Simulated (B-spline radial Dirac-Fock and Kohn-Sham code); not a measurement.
Cm: photoemission with 9800 eV photons

System: the Cm atom, [Rn] 5f7 6d1 7s2.

The run's input, task.json:

```json
{"items": [{
  "Z": 96,
  "q": 0,
  "cfg": [[1, 0, 2], [2, 0, 2], [2, 1, 6], [3, 0, 2], [3, 1, 6], [3, 2, 10], [4, 0, 2], [4, 1, 6], [4, 2, 10], [4, 3, 14], [5, 0, 2], [5, 1, 6], [5, 2, 10], [5, 3, 7], [6, 0, 2], [6, 1, 6], [6, 2, 1], [7, 0, 2]],
  "A": 247,
  "rrms": 5.8153,
  "do": ["binding", "quiet", "photo"],
  "hv": [53.0, 68.3, 76.8, 81.7, 120.0, 164.0, 323.0, 742.0, 1180.0, 1450.0, 2240.0, 3840.0, 4320.0, 9800.0, 10700.0, 13700.0, 14000.0, 27100.0, 32900.0, 40800.0, 78600.0, 96400.0, 107000.0, 143000.0]
}]}
```

Launch: `python xray_run.py task.json out`

The computed values come from an atomic code on a B-spline grid: the independent-particle Dirac-Slater model, thresholds from Dirac-Fock. The asymmetry parameter β is from the dipole term alone. Kinetic energies are from the vacuum level. Open shells are spread statistically over j, without multiplet splitting.

The last column is dσ/dΩ = σ/(4π) · [1 + β P₂(cos θ)] at θ = 90° from the polarisation vector of linearly polarised light.

```
  subshell  electrons  binding (eV)  kinetic (eV)   σ (kb)     β  dσ/dΩ (kb/sr)
   M1 (3s)          2        6354.1        3445.9     5.59  1.74         0.0569
M2 (3p1/2)          2        5955.4        3844.6     8.43  1.53          0.157
M3 (3p3/2)          4        4855.5        4944.5     17.1  1.62          0.259
M4 (3d3/2)          4        4235.7        5564.3     14.5  1.31          0.396
M5 (3d5/2)          6        4020.7        5779.3     18.4  1.25          0.551
   N1 (4s)          2        1700.2        8099.8     1.82  1.79         0.0155
N2 (4p1/2)          2        1517.6        8282.4     2.40  1.67         0.0312
N3 (4p3/2)          4        1222.1        8577.9     4.44  1.75         0.0435
N4 (4d3/2)          4         933.0        8867.0     3.13  1.41         0.0730
N5 (4d5/2)          6         879.5        8920.5     3.96  1.26          0.117
N6 (4f5/2)          6         497.0        9303.0    0.664  0.88         0.0296
N7 (4f7/2)          8         483.0        9317.0    0.793  0.84         0.0368
   O1 (5s)          2         398.2        9401.8    0.506  1.79        0.00417
O2 (5p1/2)          2         323.1        9476.9    0.617  1.69        0.00757
O3 (5p3/2)          4         250.7        9549.3     1.10  1.78        0.00981
O4 (5d3/2)          4         138.0        9662.0    0.643  1.43         0.0147
O5 (5d5/2)          6         127.1        9672.9    0.804  1.26         0.0238
O6 (5f5/2)          3         10.49        9789.5   0.0398  0.87        0.00179
O7 (5f7/2)          4          9.10        9790.9   0.0463  0.82        0.00217
   P1 (6s)          2         63.86        9736.1    0.106  1.79       0.000866
P2 (6p1/2)          2         39.50        9760.5    0.110  1.70        0.00133
P3 (6p3/2)          4         27.24        9772.8    0.174  1.78        0.00152
P4 (6d3/2)        0.4          4.52        9795.5  0.00415  1.43       9.44e-05
P5 (6d5/2)        0.6          4.23        9795.8  0.00449  1.25       0.000133
   Q1 (7s)          2          5.59        9794.4  0.00998  1.80       8.13e-05
```

Branching ratios of the spin-orbit partners (statistical value in brackets): 3p 2.02 (2.00), 3d 1.27 (1.50), 4p 1.85 (2.00), 4d 1.27 (1.50), 4f 1.19 (1.33), 5p 1.78 (2.00), 5d 1.25 (1.50), 5f 1.16 (1.33), 6p 1.58 (2.00), 6d 1.08 (1.50).

Run: 9.3 s of CPU time on 1 thread of Intel(R) Xeon(R) 6975P-C (shared host), peak memory 0.50 GiB.
